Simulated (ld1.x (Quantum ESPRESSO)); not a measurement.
Pseudopotential generation for beryllium (Be): PAW, PBEsol, scalar-relativistic.

ld1.x (Quantum ESPRESSO) 7.5 was run on this input:

```
&input
   title='Be', zed=4., rel=1, dft='PBESOL', iswitch=3,
   config='[He] 2s1.75 2p0.25',
   nld=2, rlderiv=3.60, eminld=-2.0, emaxld=5.0, deld=0.02
 /
 &inputp
   pseudotype=3, lpaw=.true., tm=.true., lloc=-1, rcloc=2.70,
   nlcc=.true., new_core_ps=.true., rcore=1.15,
   which_augfun='PSQ', rmatch_augfun_nc=.true.,
   file_pseudopw='Be.UPF', file_wfcaegen='ae.wfc', file_wfcncgen='nc.wfc', file_beta='beta', file_chi='chi', file_wfcusgen='us.wfc'
 /
4
2S  1  0   1.75   0.00  1.55  1.75  0.0
2S  1  0   0.00   1.95  1.55  1.75  0.0
2P  2  1   0.25   0.00  2.85  3.30  0.0
2P  2  1   0.00   1.95  2.85  3.30  0.0
 &test
   configts(1)='2s1.75 2p0.25'
 /
```

Command:

```bash
ld1.x < Be.in > Be.out
```

Resulting log (shortened: banner, matrices, multipoles, cross overlaps and the repeated all-electron block are left out):

```
Program LD1 v.7.5
     --------------------------- All-electron run ----------------------------

     Be
     scalar relativistic calculation

     atomic number is  4.00
     dft =PBESOL   lsd =0 sic =0 latt =0  beta=0.20 tr2=1.0E-14
     Exchange-correlation= PBESOL
                           (   1   4  10   8   0   0   0)
     mesh =1041 r(mesh) = 100.85720 a.u. xmin = -7.00 dx = 0.01250
     1 Ry =  13.60569312 eV, c = 137.03599908

     n l     nl                  e(Ry)          e(Ha)          e(eV)
     1 0     1S 1( 2.00)        -7.7788        -3.8894      -105.8362
     2 0     2S 1( 1.75)        -0.4189        -0.2095        -5.7000
     2 1     2P 1( 0.25)        -0.1554        -0.0777        -2.1147

     final scf error:  1.2E-15 reached in  21 iterations

     Etot =     -29.004687 Ry,     -14.502344 Ha,    -394.628871 eV

     Ekin =      28.845664 Ry,      14.422832 Ha,     392.465257 eV
     Encl =     -66.846539 Ry,     -33.423270 Ha,    -909.493500 eV
     Eh   =      14.197608 Ry,       7.098804 Ha,     193.168303 eV
     Exc  =      -5.201421 Ry,      -2.600710 Ha,     -70.768931 eV

     normalization and overlap integrals

     s(1S/1S) =  1.000000  <r> =   0.4219  <r2> =    0.2428  r(max) =   0.2661
     s(2S/2S) =  1.000000  <r> =   2.6059  <r2> =    8.1480  r(max) =   2.0415
     s(2P/2P) =  1.000000  <r> =   3.1959  <r2> =   13.0299  r(max) =   2.3134

     ------------------------ End of All-electron run ------------------------

     --------------------- Generating PAW atomic setup --------------------

      Generating local potential from pseudized AE potential:
      Matching radius rcloc =   2.7000

      Local pseudo, rcloc= 2.688 Estimated cut-off energy=     3.28 Ry

      Computing core charge for nlcc:

       r > 1.16 : true rho core
      Core charge pseudized with two Bessel functions
      Integrated core pseudo-charge :   0.52
      Wfc-us  2S rcutus= 1.757  Estimated cut-off energy=    13.90 Ry
      Wfc-us  2S rcutus= 1.757  Estimated cut-off energy=    18.94 Ry
      Wfc-us  2P rcutus= 3.283  Estimated cut-off energy=     7.19 Ry
      Wfc-us  2P rcutus= 3.283  Estimated cut-off energy=     7.68 Ry

     Required augmentation: PSQ   radius:    3.300000

     Q pseudized with Bessel functions
     Expected ecutrho=      80.2594 due to l1=  0   l2=  1

     Estimated PAW energy =   -6.270742 Ryd

     ------------------- End of pseudopotential generation -------------------

     Computing logarithmic derivative in   3.60555
     Computing logarithmic derivative in   3.60555
     Computing the partial wave expansion
     R is outside the sphere for l=    0 j= 0.00
     R is outside the sphere for l=    0 j= 0.00
     R is outside the sphere for l=    1 j= 0.00
     R is outside the sphere for l=    1 j= 0.00

     ---------------------- Testing the pseudopotential ----------------------

     Be
     scalar relativistic calculation

     atomic number is  4.00   valence charge is  2.00
     dft = SLA  PW   PSX  PSC   lsd =0 sic =0 latt =0  beta=0.20 tr2=1.0E-14
     mesh =1041 r(mesh) = 100.85720 xmin = -7.00 dx = 0.01250

     n l     nl             e AE (Ry)        e PS (Ry)    De AE-PS (Ry)
     1 0     2S   1( 1.75)       -0.41894       -0.41894        0.00000
     2 1     2P   1( 0.25)       -0.15543       -0.15543        0.00000

     eps = 7.7E-17  iter =  3

     Etot =     -29.004687 Ry,     -14.502344 Ha,    -394.628871 eV
     Etotps =    -6.270743 Ry,      -3.135371 Ha,     -85.317802 eV

     Ekin =       2.144340 Ry,       1.072170 Ha,      29.175236 eV
     Encl =      -4.575944 Ry,      -2.287972 Ha,     -62.258886 eV
     Ehrt =       1.362281 Ry,       0.681140 Ha,      18.534776 eV
     Ecxc =      -5.201420 Ry,      -2.600710 Ha,     -70.768928 eV
     (Ecc =      -0.455754 Ry,      -0.227877 Ha,      -6.200844 eV)

     ---------------------- End of pseudopotential test ----------------------
```

Note: ghost state, extra bound levels that the all-electron valence spectrum of the same l lacks: s at -1885.3 eV. A true bound ghost makes a file unfit for plane-wave use.

Generation and configuration tests took about 1 s on one core of a shared server CPU.

Transferability test of the new file with ld1.x, input:

```
&input
   title='Be', zed=4., rel=1, dft='PBESOL', iswitch=2,
   config='[He] 2s1.75 2p0.25'
 /
 &test
   file_pseudo='Be.UPF', nconf=7,
   configts(1)='2s1.75 2p0.25',
   configts(2)='2s2 2p0',
   configts(3)='2s1 2p0',
   configts(4)='2s1.5 2p0',
   configts(5)='2s0 2p1',
   configts(6)='2s0 2p2',
   configts(7)='2s1 2p1'
 /
```

```bash
ld1.x < Be.test.in > Be.test.out
```

Pseudopotential blocks of its output, shortened (energy terms left out):

```
     ---------------------- Testing the pseudopotential ----------------------

     n l     nl             e AE (Ry)        e PS (Ry)    De AE-PS (Ry)
     1 0     2S   1( 1.75)       -0.41894       -0.41894        0.00000
     2 1     2P   1( 0.25)       -0.15543       -0.15543        0.00000

     eps = 8.0E-17  iter =  3

     Etot =     -29.004687 Ry,     -14.502343 Ha,    -394.628870 eV
     Etotps =    -6.270743 Ry,      -3.135371 Ha,     -85.317802 eV

     ---------------------- End of pseudopotential test ----------------------

          ---------------------- Testing the pseudopotential ----------------------

     n l     nl             e AE (Ry)        e PS (Ry)    De AE-PS (Ry)
     1 0     2S   1( 2.00)       -0.40742       -0.40739       -0.00003
     2 1     2P   1( 0.00)       -0.14467       -0.14469        0.00003

     eps = 7.3E-17  iter =  6

     Etot =     -29.070470 Ry,     -14.535235 Ha,    -395.523897 eV
     Etotps =    -6.336519 Ry,      -3.168260 Ha,     -86.212737 eV
     dEtot_ae =      -0.065783 Ry
     dEtot_ps =      -0.065777 Ry,   Delta E=      -0.000007 Ry

     ---------------------- End of pseudopotential test ----------------------

          ---------------------- Testing the pseudopotential ----------------------

     n l     nl             e AE (Ry)        e PS (Ry)    De AE-PS (Ry)
     1 0     2S   1( 1.00)       -0.99787       -0.99817        0.00030
     2 1     2P   1( 0.00)       -0.70944       -0.70919       -0.00025

     eps = 4.4E-16  iter =  6

     Etot =     -28.375343 Ry,     -14.187671 Ha,    -386.066204 eV
     Etotps =    -5.641313 Ry,      -2.820657 Ha,     -76.753978 eV
     dEtot_ae =       0.629344 Ry
     dEtot_ps =       0.629429 Ry,   Delta E=      -0.000085 Ry

     ---------------------- End of pseudopotential test ----------------------

          ---------------------- Testing the pseudopotential ----------------------

     n l     nl             e AE (Ry)        e PS (Ry)    De AE-PS (Ry)
     1 0     2S   1( 1.50)       -0.69132       -0.69137        0.00004
     2 1     2P   1( 0.00)       -0.41076       -0.41059       -0.00017

     eps = 2.5E-16  iter =  6

     Etot =     -28.796960 Ry,     -14.398480 Ha,    -391.802605 eV
     Etotps =    -6.063009 Ry,      -3.031504 Ha,     -82.491438 eV
     dEtot_ae =       0.207727 Ry
     dEtot_ps =       0.207734 Ry,   Delta E=      -0.000007 Ry

     ---------------------- End of pseudopotential test ----------------------

          ---------------------- Testing the pseudopotential ----------------------

     n l     nl             e AE (Ry)        e PS (Ry)    De AE-PS (Ry)
     1 0     2S   1( 0.00)       -1.00310       -1.00326        0.00016
     2 1     2P   1( 1.00)       -0.71740       -0.71756        0.00016

     eps = 9.9E-15  iter = 10

     Etot =     -28.088202 Ry,     -14.044101 Ha,    -382.159458 eV
     Etotps =    -5.353872 Ry,      -2.676936 Ha,     -72.843137 eV
     dEtot_ae =       0.916485 Ry
     dEtot_ps =       0.916871 Ry,   Delta E=      -0.000386 Ry

     ---------------------- End of pseudopotential test ----------------------

          ---------------------- Testing the pseudopotential ----------------------

     n l     nl             e AE (Ry)        e PS (Ry)    De AE-PS (Ry)
     1 0     2S   1( 0.00)       -0.48015       -0.47997       -0.00017
     2 1     2P   1( 2.00)       -0.21388       -0.21375       -0.00013

     eps = 2.0E-15  iter =  9

     Etot =     -28.540426 Ry,     -14.270213 Ha,    -388.312281 eV
     Etotps =    -5.806358 Ry,      -2.903179 Ha,     -78.999525 eV
     dEtot_ae =       0.464261 Ry
     dEtot_ps =       0.464385 Ry,   Delta E=      -0.000124 Ry

     ---------------------- End of pseudopotential test ----------------------

          ---------------------- Testing the pseudopotential ----------------------

     n l     nl             e AE (Ry)        e PS (Ry)    De AE-PS (Ry)
     1 0     2S   1( 1.00)       -0.44872       -0.44878        0.00006
     2 1     2P   1( 1.00)       -0.18343       -0.18338       -0.00005

     eps = 8.9E-16  iter =  9

     Etot =     -28.806316 Ry,     -14.403158 Ha,    -391.929901 eV
     Etotps =    -6.072325 Ry,      -3.036162 Ha,     -82.618188 eV
     dEtot_ae =       0.198371 Ry
     dEtot_ps =       0.198418 Ry,   Delta E=      -0.000047 Ry

     ---------------------- End of pseudopotential test ----------------------
```
